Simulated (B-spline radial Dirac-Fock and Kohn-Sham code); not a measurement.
# Scattering functions of Ds³²⁺

System: darmstadtium as Ds³²⁺, [Xe] 4f14 5d10 (predicted ground configuration).

The run's input, task.json:

```json
{"items": [{
  "Z": 110,
  "q": 32,
  "cfg": [[1, 0, 2], [2, 0, 2], [2, 1, 6], [3, 0, 2], [3, 1, 6], [3, 2, 10], [4, 0, 2], [4, 1, 6], [4, 2, 10], [4, 3, 14], [5, 0, 2], [5, 1, 6], [5, 2, 10]],
  "A": 282,
  "rrms": 6.0522,
  "do": ["scatter"],
  "s": [0.0, 0.05, 0.1, 0.15, 0.2, 0.25, 0.3, 0.35, 0.4, 0.45, 0.5, 0.6, 0.7, 0.8, 0.9, 1.0, 1.1, 1.2, 1.4, 1.6, 1.8, 2.0, 2.5, 3.0, 3.5, 4.0, 5.0, 6.0],
  "pz": [0, 0.1, 0.15, 0.21, 0.31, 0.44, 0.64, 0.93, 1.4, 2.0, 2.9, 4.1, 6.0, 8.7, 13.0, 18.0, 27.0, 39.0, 56.0, 81.0, 120.0],
  "hv_scatter": [1000, 5000, 10000, 17479.3, 30000, 200000, 500000, 1000000]
}]}
```

Launch: `python xray_run.py task.json out`

Level of theory: Dirac-Fock orbitals of the configuration average with a finite nucleus; a radial finite-basis atomic code. f₀ is the Fourier transform of the spherical electron density, S the Waller-Hartree incoherent function, and s = sin θ/λ.

```tsv
s (Å⁻¹)	f₀	S
0	78.000	0.000
0.05	77.844	0.126
0.1	77.378	0.500
0.15	76.612	1.104
0.2	75.565	1.913
0.25	74.258	2.894
0.3	72.718	4.012
0.35	70.977	5.231
0.4	69.069	6.516
0.45	67.028	7.839
0.5	64.890	9.176
0.6	60.457	11.834
0.7	56.016	14.419
0.8	51.762	16.923
0.9	47.825	19.357
1	44.273	21.727
1.1	41.122	24.026
1.2	38.348	26.233
1.4	33.732	30.292
1.6	29.996	33.812
1.8	26.807	36.835
2	24.006	39.477
2.5	18.537	45.108
3	15.182	49.940
3.5	13.221	54.121
4	11.812	57.576
5	9.276	62.477
6	7.187	65.706
```

f₀ starts at the number of electrons, 78, and has fallen to half at s ≈ 1.18 Å⁻¹. The sum of ⟨r²⟩ over the electrons is 8.509 bohr².

Values without a named source are computed, but for edge energies of neutral atoms, which are taken from tables.
